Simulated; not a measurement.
Two isomers of C2H5GeN: A = `[GeH3][CH]1C=N1`, B = `[CH]1=N[CH2][GeH2]1`.

Gas-phase electronic energies from the program, PBE0-D4/def2-TZVP geometries. CBS: MP2 limit from def2 TZ/QZ plus the TZ coupled-cluster correction, frozen cores. Functionals use def2-TZVPP. For Ge outer-core shells are correlated without core-valence functions, which leaves a few kJ/mol of doubt a bond. Scalar relativity is left out up to krypton.

Which isomer does CCSD(T)/CBS put lower? Give the gap. (Estimate.)

The calculation gave: B, by 20.1 kcal/mol.

Give E(B) − E(A) in kcal/mol with B2PLYP, CCSD(T)/def2-SVP, PBE-D4, LDA (SPW92), ωB97M-V, CCSD(T)/def2-TZVPP, BLYP-D4. (An estimate is asked.)

The program gave: B2PLYP -19.2, CCSD(T)/def2-SVP -15.6, PBE-D4 -19.7, LDA (SPW92) -22.4, ωB97M-V -19.3, CCSD(T)/def2-TZVPP -19.6, BLYP-D4 -19.2. None reverses the order clearly.

Does the order hold for the free energy at 298.15 K (harmonic terms from PBE0-D4)? (Best estimate.)

The program gave: Yes: G(B) − G(A) = -16.4 kcal/mol.

Largest T1 diagnostic: 0.012.

From BLYP to BHLYP (50 % exact exchange), in def2-TZVPP and without D4, E(B) − E(A) moves by −1.4 kcal/mol. Leaving LDA and LC-ωPBE aside and taking each functional with its dispersion term where it has one, the values, not all of them listed here, spread over 2.9 kcal/mol, from BHLYP-D4 to B97M-V. LDA lies −2.9 kcal/mol from PBE without D4.

Wall times of runs on species here (9 atoms): BLYP-D4/def2-TZVPP single point (2 runs), 1.2 to 2.8 s each; PBE0-D4/def2-TZVPP single point (2 runs), 1.9 to 3.9 s each; wB97M-V/def2-TZVPP single point (2 runs), 6 to 17 s each; PBE0-D4/def2-TZVP vibrational analysis (2 runs), 68 s to 3 min each. They ran on 2 threads of AMD EPYC 9B45 or Arm Neoverse V1. The hosts were shared with other jobs. The program was a development build.
